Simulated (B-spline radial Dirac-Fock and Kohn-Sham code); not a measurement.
**Diagram lines of Pa¹⁶⁺**

System: protactinium as Pa¹⁶⁺, configuration [Xe] 4f14 5d7.

Input file task.json (cfg lists n, l and occupation; rrms is the nuclear radius in fm):

```json
{"items": [{
  "Z": 91,
  "q": 16,
  "cfg": [[1, 0, 2], [2, 0, 2], [2, 1, 6], [3, 0, 2], [3, 1, 6], [3, 2, 10], [4, 0, 2], [4, 1, 6], [4, 2, 10], [4, 3, 14], [5, 0, 2], [5, 1, 6], [5, 2, 7]],
  "A": 231,
  "rrms": 5.6995,
  "do": ["binding"]
}]}
```

Launch: `python xray_run.py task.json out`

Calculated with a radial finite-basis atomic code, using ΔSCF Dirac-Fock with Breit, self-energy and vacuum polarisation, finite nucleus, configuration average. A line energy is the difference of two single-hole energies; the list is a selection of electric-dipole transitions between resolved j subshells. The model has no electron correlation.

```tsv
line	energy (eV)	wavelength (Å)
Kβ2' (K-N3)	111593.8	0.11110
Kβ2'' (K-N2)	111375.8	0.11132
Kβ1 (K-M3)	108419.0	0.11436
Kβ3 (K-M2)	107588.1	0.11524
Kα1 (K-L3)	95865.2	0.12933
Kα2 (K-L2)	92282.2	0.13435
Lγ4 (L1-O3)	20948.7	0.59185
Lγ3 (L1-N3)	20112.2	0.61646
Lγ2 (L1-N2)	19894.2	0.62322
Lγ5 (L2-N1)	18931.1	0.65492
Lβ3 (L1-M3)	16937.3	0.73202
Lβ7 (L3-O1)	16444.0	0.75398
```
